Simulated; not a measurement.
Basis-set extrapolation for `CC[O][Al]([F])[F]` (PBE0-D4/def2-TZVP geometry, frozen core). Multiplicity 1, RHF reference.

```
                      def2-TZVPP   def2-QZVPP
                 HF  -594.683003  -594.708283
    MP2 correlation    -1.156574    -1.253247
CCSD(T) correlation    -1.219326      not run
```

Energies in hartree. Use E(X) = E(∞) + A·exp(−7.88·√X) for Hartree–Fock and E(X) = E(∞) + B·X^(−2.97) for correlation, with X = 3 and 4, and add CCSD(T) minus MP2 of the smaller set to the MP2 limit.

Problem. What is the CCSD(T) energy at the basis-set limit?

Solution. HF limit: -594.708283 + (-0.025280) × 0.13774 = -594.71177. MP2 limit: -1.253247 + (-0.096673) × 0.74074 = -1.32486. Higher-order term: -1.219326 − (-1.156574) = -0.06275. Total: -596.09938 hartree, 517.4 kJ/mol below CCSD(T)/def2-TZVPP.

Wall-clock times of runs on this molecule (11 atoms): PBE0-D4/def2-TZVPP single point, 2.5 s; CCSD(T)/def2-TZVPP single point, 3.5 min. They ran on 4 threads of Arm Neoverse V2. The hosts were shared with other jobs. The program was a development build.
